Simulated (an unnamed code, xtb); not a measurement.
# Two isomers of C6H4N2Se

We compare a, `[H]/N=C/c1c[se]c(C#N)c1`, a singlet, with b, `N#CC1=C[C@H](C#N)[Se]C1`, a singlet. Both are isolated molecules in the gas phase, relaxed with PBE0-D3(BJ)/def2-SVP; the shapes shown needn't be the lowest conformers.

a (Å):

```xyz
13

C    -1.4102   -2.2162   -0.5908
C    -0.7269   -1.5031    0.4208
C     0.0687   -0.3919    0.2669
C     0.6294    0.1135    1.4748
C     1.5069    1.2925    1.5257
C     0.2763   -0.6019    2.5979
N    -1.9775   -2.8126   -1.4101
N     1.9910    1.7175    2.6205
Se   -0.8264   -2.0169    2.2180
H     0.2487    0.0583   -0.7114
H     1.7028    1.7654    0.5444
H     2.5744    2.5420    2.4614
H     0.6042   -0.3709    3.6116
```

b (Å):

```yaml
atoms:
  - { symbol: C, position_ang: [-1.1530, -0.9564, 0.0969] }
  - { symbol: C, position_ang: [-0.6198, 0.3024, -0.3230] }
  - { symbol: C, position_ang: [-0.9485, 1.4560, 0.2766] }
  - { symbol: C, position_ang: [-0.3498, 2.7272, -0.2537] }
  - { symbol: C, position_ang: [-1.3704, 3.6265, -0.7790] }
  - { symbol: C, position_ang: [0.3256, 0.3234, -1.4905] }
  - { symbol: N, position_ang: [-1.5635, -1.9938, 0.4119] }
  - { symbol: N, position_ang: [-2.1836, 4.3434, -1.1851] }
  - { symbol: Se, position_ang: [0.9521, 2.1692, -1.6388] }
  - { symbol: H, position_ang: [-1.6508, 1.5036, 1.1127] }
  - { symbol: H, position_ang: [0.2047, 3.2614, 0.5363] }
  - { symbol: H, position_ang: [-0.1822, 0.0037, -2.4137] }
  - { symbol: H, position_ang: [1.1870, -0.3397, -1.3214] }
```

Quicker runs give these differences E(b) − E(a): GFN2-xTB +6.6 kcal/mol; HF/STO-3G −23.7 kcal/mol (at GFN2-xTB geometries); r2SCAN-D4/def2-SVP +11.9 kcal/mol (at GFN2-xTB geometries).

**Question.** Which of the two would you expect CCSD(T)/def2-SVP + ΔMP2/def2-TZVPP electronic energies to favour?

**Answer.** Not settled: CCSD(T)/def2-SVP + ΔMP2/def2-TZVPP gives E(b) − E(a) = +2.7 kcal/mol, but this leans on the basis-set step: CCSD(T) alone gives +0.6 kcal/mol.

How the difference moves with the method:

```tsv
level	geometry	E(b) − E(a) (kcal/mol)	departure from the last row (kcal/mol)	job, with rough time for the two
GFN2-xTB	GFN2-xTB	+6.6	+3.9	optimisation
HF/STO-3G	GFN2-xTB	−23.7	−26.4	single point, 0.84 s
r2SCAN-D4/def2-SVP	GFN2-xTB	+11.9	+9.1	single point, 4.6 s
PBE0-D3(BJ)/def2-SVP	PBE0-D3(BJ)/def2-SVP	+9.1	+6.4	optimisation, 61 s
HF/def2-SVP	PBE0-D3(BJ)/def2-SVP	−3.4	−6.1	part of the CCSD(T) run
MP2/def2-SVP	PBE0-D3(BJ)/def2-SVP	+2.1	−0.7	part of the CCSD(T) run
CCSD(T)/def2-SVP	PBE0-D3(BJ)/def2-SVP	+0.6	−2.1	single point
CCSD(T)/def2-SVP + ΔMP2/def2-TZVPP	PBE0-D3(BJ)/def2-SVP	+2.7		single point, 1.9 min
```

As drawn, b has 1 C≡N, 2 C–C, 1 C=C, 2 C–Se, 1 C–H in place of 1 N–H, 1 C=N, 3 C∷C, 2 C∷Se (∷ is an aromatic bond). Structure a has a 5-membered ring (with an aromatic ring), b a 5-membered ring.

HF/STO-3G, HF/def2-SVP put the two in the other order. The largest departure from CCSD(T)/def2-SVP + ΔMP2/def2-TZVPP is that of HF/STO-3G, 26.4 kcal/mol. The last row adds to CCSD(T) the change of the MP2 difference between the two basis sets, here +2.1 kcal/mol.

With thermal terms from frequencies at re-optimised GFN2-xTB minima (ideal gas, soft modes damped towards free rotors, one conformer each, 298.15 K, 1 atm): the zero-point term adds −0.3 kcal/mol; ΔH is +2.7 and ΔG +2.0 kcal/mol.

The correlated steps freeze 17 core orbitals; the filled d shell of Se is correlated, in a basis made for valence electrons. Mirror images aren't counted in ΔG. Run with the unnamed code, xtb 6.7.1; the last row on 2 threads of Intel(R) Xeon(R) 6975P-C (Granite Rapids) on a shared host.
